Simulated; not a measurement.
The numbers below are computed, except where a source is named.
The fermium anion Fm- inside a hard spherical wall (all orbitals vanish at R), configuration held at [Rn] 5f13 7s2 and not refilled when levels cross. Level of theory: scalar-relativistic Kohn-Sham, PBE, spin-polarised, spherical densities, finite nucleus; open shells are filled with parallel spins first (spin-orbit coupling, left out, can overturn this in heavy ions); Fermi nuclear charge, rms radius 5.89 fm (estimated from 0.836 A^(1/3) + 0.57 fm) (a radial shooting solver on a logarithmic mesh with Libxc functionals). Eigenvalues in eV for spin up, with the zero of energy where the potential of the charges vanishes at infinity; a dash marks a level that is unbound or too diffuse for the functional's potential to be trusted. A positive occupied level is held by the wall or, in an anion where self-interaction has pushed it up, behind a barrier. The pressure on the wall is -dE/dV.

R (bohr)  E (hartree)  kinetic (hartree)    e(6s)    e(6p)   e(7s)  e(7p, empty)   e(5f)  e(6d, empty)  pressure (GPa)
10        -34692.7275          42386.618  -50.339  -16.105   1.609             -   4.585             -           0.225
8         -34692.6909          42386.759  -49.102  -14.899   2.669         5.832   5.804         6.681            1.17
7         -34692.6452          42386.925  -48.082  -13.917   3.725         7.677   6.813         7.990            3.04
4         -34691.6315          42390.772  -39.326   -5.893  18.721        32.057  15.826        19.872             180
2.5       -34683.0540          42424.314  -11.572   24.087  95.887        134.69  47.317        63.949            6720
2         -34665.9239          42485.803   23.831   68.668  208.53        269.72  84.485        126.09           35200

Run times: 6 timed runs behind this took 0.32 to 0.67 s of wall time each (median 0.39 s), on one thread (processor not recorded).
